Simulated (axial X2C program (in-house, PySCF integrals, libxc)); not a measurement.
# Curves of SPaS from open-shell CI on f(δφ)1 f(π)0

Calculated with an in-house all-electron X2C program for linear molecules (integrals from PySCF): two-component X2C with atomic mean-field Coulomb and Gaunt terms, basis S dyall-v2z, Pa dyall-v2z (cores contracted in-house). Orbitals come from Hartree–Fock averaged over the configuration Pa f(δφ)1 f(π)0; CI then distributes these electrons over the f(δφ), f(π) shells of Pa.

Scan along the symmetric stretch (R is each bond); masses S 31.972 u, Pa 231.036 u, S 31.972 u. Energies in cm⁻¹ from the lowest point; levels are followed by energy order within each Ω. Lowest level at 2.450 Å: 100% f(δφ)1.

```
R (Å)  (1)Ω=5/2  (1)Ω=3/2  (1)Ω=7/2  (2)Ω=5/2
2.279      7219      9116     11791     13033
2.364      1761      4250      6366      8236
2.450         0      2907      4644      6968
2.548      1548      4764      6237      8911
2.646      5896      9293     10628     13525
2.756     13094     16587     17872     20915
2.891     24029     27535     28863     31990
```

Fit the curves (1)Ω=5/2, (1)Ω=3/2, (1)Ω=7/2, (2)Ω=5/2 near their minima.

From the open-shell CI curves, Te from the lowest:

```json
{"level": "(1)Ω=5/2", "Te (cm⁻¹)": "0", "Re (Å)": "2.455", "ωe (cm⁻¹)": "454.5"}
{"level": "(1)Ω=3/2", "Te (cm⁻¹)": "2905", "Re (Å)": "2.444", "ωe (cm⁻¹)": "450.7"}
{"level": "(1)Ω=7/2", "Te (cm⁻¹)": "4646", "Re (Å)": "2.453", "ωe (cm⁻¹)": "455.4"}
{"level": "(2)Ω=5/2", "Te (cm⁻¹)": "6960", "Re (Å)": "2.442", "ωe (cm⁻¹)": "452.3"}
```

Without dynamic correlation distances can be off by several hundredths of an Å (long for ionic bonds, short for multiple bonds) and the wavenumbers are rough.

There is no dynamic correlation: spin–orbit spacings and, for f shells, spacings inside one term are the most reliable numbers, splittings between terms come out too wide, and energies between configurations are not reliable, so the lowest level need not be the ground state of the molecule. At most 6 roots were kept for each Ω > 0 (twice that for Ω = 0) within 3.5 eV of the lowest, so higher up levels can be missing between those listed; levels with Ω > 0 are doubly degenerate and listed once, Ω = 0 levels singly. States that fill the shells left empty in the average are placed too high. The molecule was held linear; bending was not examined.

Cost: 9 timed runs behind this (inputs of 3 atoms) took 2 to 68 s of wall time each (median 3.5 s), on one thread of Intel Xeon Platinum 8375C (Ice Lake). The hosts were shared with other jobs.
